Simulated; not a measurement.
Reaction (substitution at a C–Si bond): `C[SiH2]B[SiH3]` + `[SH][Zn][Cl]` → `C[S][Zn][Cl]` + `[SiH3]B[SiH3]`

Computed with an electronic-structure code on PBE0-D4/def2-TZVP structures; ΔE is electronic, products minus reactants. CBS: MP2 limit from def2 TZ/QZ plus the TZ coupled-cluster correction, frozen cores. DFT in def2-TZVPP. Scalar relativity is left out up to krypton. One conformer a species, not always the lowest.

```tsv
level	ΔE (kcal/mol)
PBE0-D4	15.4
PBE	14.4
SCS-MP2/def2-QZVPP	15.0
MP2/CBS(def2)	15.8
```

**Question.** What does CCSD(T)/CBS give? (Estimate.)

**Answer.** The calculation gave: +15.6 kcal/mol. The listed levels differ from it by -0.2, -1.2, -0.6, 0.2 kcal/mol.

Largest T1 diagnostic among the species: 0.014.

From PBE to PBE0 (25 % exact exchange), in def2-TZVPP and without D4, ΔE moves by +0.8 kcal/mol. In def2-TZVPP, CCSD(T) changes the Hartree–Fock value by +1.1 kcal/mol (the triples alone add −0.1 kcal/mol) and MP2 changes it by +1.2 kcal/mol.

CCSD(T)/CBS has its own doubt, a few kJ/mol, so smaller differences from it don't rank the levels.

Wall-clock times of runs on species here (4 to 13 atoms): PBE0-D4/def2-TZVPP single point (4 runs), 1.2 to 4.9 s each; CCSD(T)/def2-TZVPP single point (2 runs), 47 s to 3.1 min each. They ran on 2 to 4 threads of various Arm Neoverse and Intel Xeon processors. The hosts were shared, and the program was a development build.
